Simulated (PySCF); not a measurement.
Geometries of 6 isomers of C2H7FOSi2, from PBE0-D3(BJ)/def2-SVP geometry optimisation, gas phase (PySCF). One conformer each, no zero-point energy, no frequencies.

Question: Which is lowest in electronic energy at this level?
A.
```xyz
13
angstrom
O      1.588   -1.548   -0.868
Si     1.069   -0.098   -0.228
C     -0.375    0.568   -1.248
Si    -1.445    0.421    0.298
F     -1.936    1.879    0.840
C     -0.019   -0.261    1.326
H      2.356   -1.955   -0.457
H      2.219    0.842   -0.045
H     -0.255    1.588   -1.646
H     -0.666   -0.095   -2.078
H     -2.664   -0.430    0.186
H      0.270    0.374    2.178
H     -0.160   -1.291    1.693
```
B.
```xyz
13
angstrom
F     -3.186    1.508    0.539
C     -2.042    0.908    0.236
C     -1.912   -0.415    0.149
Si    -0.288   -1.194   -0.286
O      0.828    0.027   -0.454
Si     2.351    0.547   -0.052
H     -1.231    1.624    0.069
H     -2.803   -1.026    0.336
H     -0.387   -1.950   -1.570
H      0.148   -2.146    0.783
H      3.319   -0.591   -0.077
H      2.769    1.580   -1.041
H      2.343    1.146    1.316
```
C.
```xyz
13
angstrom
F      1.549   -1.210    1.838
Si     1.285   -0.919    0.263
C     -0.537   -1.096   -0.153
C     -1.189    0.281    0.107
Si     0.119    1.594   -0.304
O      1.523    0.697   -0.043
H      2.250   -1.759   -0.486
H     -0.603   -1.356   -1.225
H     -1.036   -1.911    0.396
H     -2.129    0.411   -0.453
H     -1.443    0.383    1.176
H      0.072    2.042   -1.728
H      0.088    2.783    0.593
```
D.
```xyz
13
angstrom
F      3.115    0.573    0.786
C      2.685    0.178   -0.412
C      1.446   -0.266   -0.601
Si     0.169   -0.383    0.756
O     -1.325   -0.562    0.054
Si    -2.556    0.200   -0.748
H      3.469    0.269   -1.173
H      1.197   -0.580   -1.620
H      0.409   -1.579    1.612
H      0.198    0.848    1.601
H     -2.773   -0.470   -2.064
H     -3.808    0.116    0.058
H     -2.219    1.639   -0.982
```
E.
```xyz
13
angstrom
O     -1.860   -0.819   -0.866
Si    -1.126    0.435   -0.051
C      0.402    1.059   -0.967
Si     1.416   -0.266   -0.049
C     -0.007   -0.421    1.245
F     -0.422   -1.692    1.618
H     -1.828   -1.645   -0.367
H     -2.132    1.451    0.379
H      0.380    0.998   -2.064
H      0.683    2.085   -0.677
H      2.753    0.151    0.472
H      1.544   -1.526   -0.839
H      0.203    0.177    2.151
```
F.
```xyz
13
angstrom
O     -1.181   -1.487   -1.326
Si    -0.024   -0.303   -1.167
C     -0.635    1.230   -0.214
Si     0.141    0.446    1.309
F     -0.984   -0.500    2.030
C      1.226   -0.644    0.230
H     -1.644   -1.744   -0.523
H      0.518   -0.090   -2.536
H     -0.067    2.126   -0.523
H     -1.706    1.479   -0.213
H      0.740    1.297    2.376
H      2.189   -0.146    0.014
H      1.433   -1.680    0.535
```

Answer: C. That is `F[Si@H]1CC[SiH2]O1`, 23.3 kcal/mol below the next.

```tsv
SMILES	atoms numbered as above	E (Eh)	relative (kcal/mol)	relative (kJ/mol)	dipole (D)
F[Si@H]1CC[SiH2]O1	[F:1][Si@H:2]1[CH2:3][CH2:4][SiH2:5][O:6]1	-833.74855	0.0	0.0	2.50
O[Si@H]1C[Si@@H](F)C1	[OH:1][Si@H:2]1[CH2:3][Si@@H:4]([F:5])[CH2:6]1	-833.71148	23.3	97.3	1.53
O[Si@H]1C[Si@H](F)C1	[OH:1][Si@H:2]1[CH2:3][Si@H:4]([F:5])[CH2:6]1	-833.71133	23.4	97.7	2.23
F/C=C/[SiH2]O[SiH3]	[F:1]/[CH:2]=[CH:3]/[SiH2:4][O:5][SiH3:6]	-833.63301	72.5	303.4	0.91
F/C=C\[SiH2]O[SiH3]	[F:1]/[CH:2]=[CH:3]\[SiH2:4][O:5][SiH3:6]	-833.63171	73.3	306.8	1.55
O[Si@@H]1C[SiH2][C@@H]1F	[OH:1][Si@@H:2]1[CH2:3][SiH2:4][C@@H:5]1[F:6]	-833.61920	81.2	339.6	1.53
```

As drawn, the lowest has an Si–F bond, which the highest lacks; the highest has a four-membered ring and an O–H bond, which the lowest lacks.

Time and hardware: 6 timed runs behind this (PBE0-D3(BJ)/def2-SVP geometry optimisation; inputs of 13 atoms) took 33 s to 3.5 min of wall time each (median 1.8 min), on one thread of various Arm Neoverse processors. The hosts were shared with other jobs, which can slow a run.
